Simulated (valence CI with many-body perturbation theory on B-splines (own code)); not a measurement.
## E1 transitions of Cf XVII

Calculated by relativistic CI+MBPT: four valence electrons over a frozen Dirac-Fock core [Xe] 4f14 5d10, a basis of 8 s, 8 p, 9 d, 9 f, 6 g, 3 h, 2 i functions for each j, with the one-electron correlation potential Σ1 (screened to all orders), the two-electron term Σ2, the three-electron term Σ3, Breit, model QED; selected single and double excitations, second order for the rest, scaled by the run's own slope (own B-spline code, finite nucleus).

No measured spectrum was set against this ion. As an estimate, terms of the open shell hold to a few per cent of their energy, and close levels can change places; configurations with another count of f electrons can be misplaced by thousands of cm⁻¹. Core correlation moves these levels by up to 22000 cm⁻¹, and in measured spectra 5 to 20 % of such shifts remained as error; rates that hang on mixing are uncertain with them.

Lines 51 to 100 of 221 in falling wavelength, among levels below 270460 cm⁻¹, chosen from the strongest by gf and those to the six lowest levels. Wavelengths and rates use the calculated energies, so an error of 2000 cm⁻¹ moves a line at 469.5 Å by 0.94 % and its rate by three times that or more. Electric multipoles are in the length gauge, E1 and E2 with the static RPA response of the core. Weak lines are less certain than strong ones. Lines between different terms over intervals too small for the method are left out, as are lines whose strength nearly cancels. Where a level lies close to another of its J and parity, the split of strength between their lines is uncertain. The highest levels of a list are the least certain.

Levels are named by their leading jj configuration (3d3/2^4 stands for four electrons in 3d with j = 3/2), which in mixed levels can hold well under half, so a name can repeat and another be missing. Letters in brackets count levels of one name in rising energy.

```
λ vac (Å)                           Upper                   Lower   A (s⁻¹)  S (a.u.) with core polarisation  S without
    469.5      (5f5/2^2 5f7/2 6s) J=5 [c]      (5f7/2^2 6s^2) J=4  5.72e+07                         3.21e-02   4.73e-02
    468.6  (5f5/2 5f7/2 6s 6p1/2) J=2 [a]  (5f5/2 5f7/2 6s^2) J=3  2.18e+08                         5.55e-02   8.18e-02
    468.3      (5f5/2^2 6s 6p1/2) J=4 [b]  (5f7/2 6s^2 6p1/2) J=3  3.58e+07                         1.63e-02   2.44e-02
    467.7      (5f5/2^2 5f7/2 6s) J=3 [a]  (5f5/2 5f7/2 6s^2) J=2  4.06e+07                         1.43e-02   2.11e-02
    467.7      (5f5/2^2 6s 6p1/2) J=2 [a]  (5f5/2 6s^2 6p1/2) J=2  2.89e+08                         7.30e-02   1.08e-01
    467.4  (5f5/2 5f7/2 6s 6p1/2) J=3 [a]  (5f7/2 6s^2 6p1/2) J=4  1.43e+08                         5.05e-02   7.44e-02
    466.7      (5f5/2^2 6s 6p1/2) J=4 [b]  (5f7/2 6s^2 6p1/2) J=4  1.08e+06                         4.87e-04   7.23e-04
    465.9      (5f5/2^2 6s 6p1/2) J=3 [b]  (5f5/2 5f7/2 6s^2) J=3  4.81e+08                         1.68e-01   2.46e-01
    465.4  (5f5/2 5f7/2 6s 6p1/2) J=5 [b]  (5f5/2 5f7/2 6s^2) J=6  7.08e+07                         3.88e-02   5.73e-02
    465.3  (5f5/2 5f7/2 6s 6p1/2) J=3 [a]      (5f5/2^2 6s^2) J=2  2.54e+08                         8.85e-02   1.30e-01
    464.2          (5f5/2^2 5f7/2 6s) J=1      (5f5/2^2 6s^2) J=0  1.05e+08                         1.55e-02   2.28e-02
    463.8          (5f5/2 5f7/2^2 6s) J=7  (5f5/2 5f7/2 6s^2) J=6  1.08e+08                         8.00e-02   1.17e-01
    463.8          (5f5/2^2 5f7/2 6s) J=1  (5f5/2 5f7/2 6s^2) J=2  8.52e+08                         1.26e-01   1.85e-01
    463.6  (5f5/2 5f7/2 6s 6p1/2) J=5 [a]  (5f7/2 6s^2 6p1/2) J=4  1.62e+07                         8.75e-03   1.29e-02
    463.3  (5f5/2 5f7/2 6s 6p1/2) J=4 [a]  (5f7/2 6s^2 6p1/2) J=4  6.69e+07                         2.95e-02   4.38e-02
    463.0      (5f5/2^2 5f7/2 6s) J=4 [b]      (5f7/2^2 6s^2) J=4  6.51e+07                         2.87e-02   4.20e-02
    462.6  (5f5/2 5f7/2 6s 6p1/2) J=4 [b]  (5f5/2 5f7/2 6s^2) J=3  1.10e+08                         4.84e-02   7.07e-02
    461.4  (5f5/2 5f7/2 6s 6p1/2) J=4 [c]  (5f5/2 5f7/2 6s^2) J=4  2.65e+08                         1.16e-01   1.69e-01
    461.3      (5f5/2^2 5f7/2 6s) J=3 [b]  (5f5/2 5f7/2 6s^2) J=2  1.19e+08                         4.04e-02   5.92e-02
    460.7      (5f5/2^2 6s 6p1/2) J=2 [b]      (5f5/2^2 6s^2) J=2  1.32e+09                         3.19e-01   4.68e-01
    460.5  (5f5/2 5f7/2 6s 6p1/2) J=6 [a]  (5f5/2 5f7/2 6s^2) J=5  9.62e+08                         6.02e-01   8.82e-01
    458.4          (5f5/2^2 6s 6p1/2) J=5      (5f5/2^2 6s^2) J=4  1.33e+09                         6.98e-01   1.02e+00
    457.5      (5f5/2^2 6s 6p1/2) J=2 [a]  (5f5/2 6s^2 6p1/2) J=3  5.02e+08                         1.19e-01   1.76e-01
    456.8      (5f5/2^2 6s 6p1/2) J=1 [b]      (5f5/2^2 6s^2) J=0  1.33e+09                         1.88e-01   2.76e-01
    455.8  (5f5/2 5f7/2 6s 6p1/2) J=3 [c]  (5f5/2 5f7/2 6s^2) J=4  8.74e+07                         2.86e-02   4.18e-02
    453.8      (5f5/2^2 5f7/2 6s) J=4 [a]  (5f5/2 5f7/2 6s^2) J=4  3.49e+08                         1.45e-01   2.14e-01
    452.5          (5f5/2^2 5f7/2 6s) J=6  (5f5/2 5f7/2 6s^2) J=5  1.54e+08                         9.14e-02   1.34e-01
    452.4                (5f5/2^3 6s) J=4      (5f5/2^2 6s^2) J=4  4.68e+06                         1.92e-03   2.84e-03
    451.6  (5f5/2 5f7/2 6s 6p1/2) J=4 [c]  (5f5/2 5f7/2 6s^2) J=3  3.61e+08                         1.48e-01   2.17e-01
    451.1  (5f5/2 5f7/2 6s 6p1/2) J=3 [d]  (5f5/2 5f7/2 6s^2) J=2  1.02e+09                         3.23e-01   4.73e-01
    448.9          (5f5/2 6s 6p1/2^2) J=3      (5f5/2^2 6s^2) J=4  2.42e+05                         7.58e-05   1.10e-04
    448.8  (5f5/2 5f7/2 6s 6p1/2) J=6 [c]  (5f5/2 5f7/2 6s^2) J=6  4.97e+08                         2.89e-01   4.23e-01
    448.7      (5f5/2 5f7/2 6s 6p1/2) J=7  (5f5/2 5f7/2 6s^2) J=6  2.03e+09                         1.36e+00   1.98e+00
    448.7  (5f5/2 5f7/2 6s 6p1/2) J=3 [b]  (5f5/2 5f7/2 6s^2) J=3  7.75e+07                         2.42e-02   3.50e-02
    448.6      (5f5/2^2 5f7/2 6s) J=5 [b]  (5f5/2 5f7/2 6s^2) J=4  2.28e+08                         1.12e-01   1.64e-01
    447.1      (5f5/2^2 5f7/2 6s) J=5 [a]  (5f5/2 5f7/2 6s^2) J=5  2.67e+07                         1.30e-02   1.90e-02
    446.7  (5f5/2 5f7/2 6s 6p1/2) J=4 [d]  (5f5/2 5f7/2 6s^2) J=4  5.10e+08                         2.02e-01   2.97e-01
    446.6  (5f5/2 5f7/2 6s 6p1/2) J=2 [b]  (5f5/2 5f7/2 6s^2) J=3  2.82e+08                         6.21e-02   9.12e-02
    446.3  (5f5/2 5f7/2 6s 6p1/2) J=4 [b]  (5f5/2 5f7/2 6s^2) J=5  1.11e+08                         4.39e-02   6.46e-02
    446.2  (5f5/2 5f7/2 6s 6p1/2) J=3 [c]  (5f5/2 5f7/2 6s^2) J=3  6.86e+08                         2.10e-01   3.09e-01
    446.0  (5f5/2 5f7/2 6s 6p1/2) J=2 [a]  (5f7/2 6s^2 6p1/2) J=3  1.09e+08                         2.38e-02   3.45e-02
    444.3          (5f5/2 6s 6p1/2^2) J=3  (5f5/2 6s^2 6p1/2) J=2  1.72e+09                         5.21e-01   7.67e-01
    444.1      (5f5/2^2 5f7/2 6s) J=3 [b]  (5f5/2 5f7/2 6s^2) J=4  2.93e+07                         8.88e-03   1.31e-02
    443.9  (5f5/2 5f7/2 6s 6p1/2) J=4 [e]  (5f5/2 5f7/2 6s^2) J=4  2.51e+07                         9.74e-03   1.43e-02
    442.9      (5f5/2^2 6s 6p1/2) J=1 [a]      (6s^2 6p1/2^2) J=0  9.72e+06                         1.25e-03   1.80e-03
    442.6  (5f5/2 5f7/2 6s 6p1/2) J=2 [a]      (5f5/2^2 6s^2) J=2  2.81e+08                         6.00e-02   8.80e-02
    442.1      (5f5/2^2 6s 6p1/2) J=3 [b]  (5f7/2 6s^2 6p1/2) J=4  7.49e+06                         2.23e-03   3.50e-03
    441.1  (5f5/2 5f7/2 6s 6p1/2) J=6 [b]  (5f5/2 5f7/2 6s^2) J=5  8.14e+08                         4.48e-01   6.56e-01
    440.7      (5f5/2^2 5f7/2 6s) J=3 [a]  (5f5/2 5f7/2 6s^2) J=3  3.85e+08                         1.14e-01   1.67e-01
    440.6          (5f5/2 6s 6p1/2^2) J=2  (5f5/2 6s^2 6p1/2) J=2  7.23e+08                         1.53e-01   2.26e-01
```

Run time: the run behind this took 7.5 min of wall time on one thread of Intel Xeon at 2.3 GHz. The host was shared, so the time is rough.
